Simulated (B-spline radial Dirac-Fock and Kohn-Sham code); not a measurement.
Auger decay of the M2 hole in Bk³⁺

System: berkelium as Bk³⁺ in the configuration [Rn] 5f8.

Method: one-electron (LDA, Dirac) transition rates at Dirac-Fock energies. Computed with an atomic code on a B-spline grid. Kinetic energies are configuration averages from the vacuum level; the two-hole energies are estimated from single-hole states.

```
transition  kinetic energy (eV)  width (meV)  share (%)
   M2-M4N2                134.0          851        5.5
   M2-M3N5                176.1          314        2.0
   M2-M5N2                359.1          954        6.2
   M2-M4N3                452.9          488        3.2
   M2-M3N6                563.9          473        3.1
   M2-M3N7                580.4          371        2.4
   M2-M4N4                748.2          275        1.8
   M2-M4N5                804.2          493        3.2
   M2-M4N6               1195.8         2690       17.4
   M2-M4N7               1209.1         4260       27.6
   M2-M4O1               1323.4          210        1.4
   M2-M4O2               1401.4          175        1.1
   M2-M4O7               1738.4          216        1.4
   M2-N2N5               3599.4          251        1.6
   M2-N2N7               4002.9          169        1.1
   M2-N6N7               5059.3          177        1.2
```

Coster-Kronig rates are the weakest part of this model and often come out 1.5 to 2.5 times too large. The listed channels hold 80 % of the non-radiative rate. Summed by principal shells, of 15.4 eV in all: MMN 76.9 %, MMO 10.0 %, MNN 9.0 %, MNO 2.7 %, MMP 1.0 %, MNP 0.3 %.
